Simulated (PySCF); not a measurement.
Intended: CH, charge +1, singlet, geometry from GFN2-xTB (a state made from the parent by changing its charge), CAMB3LYP/def2-SVP (PySCF).

Input for PySCF:
```python
from pyscf import gto, scf, dft

mol = gto.M(
    atom='''
C    -0.00000000   -0.00000000   -0.17147693
H     0.00000000    0.00000000    1.02886157
''',
    basis='def2-svp',
    charge=1,
    verbose=3,
)

mf = dft.RKS(mol)
mf.xc = 'camb3lyp'
mf.omega = 0.6236
mf.kernel()
```

It wrote (shortened):

```
converged SCF energy = -38.009148670174
```

### Question
Why isn't this the intended calculation, and what should change?

### Answer
Omega was given in inverse ångström, but PySCF reads inverse bohr. The run ends without an error, but with the wrong result: -38.00915 Eh against -38.01555 Eh for the correct input (4.02 kcal/mol). Mend: drop the line or give bohr^-1.
```diff
 mf.xc = 'camb3lyp'
-mf.omega = 0.6236
 mf.kernel()
```
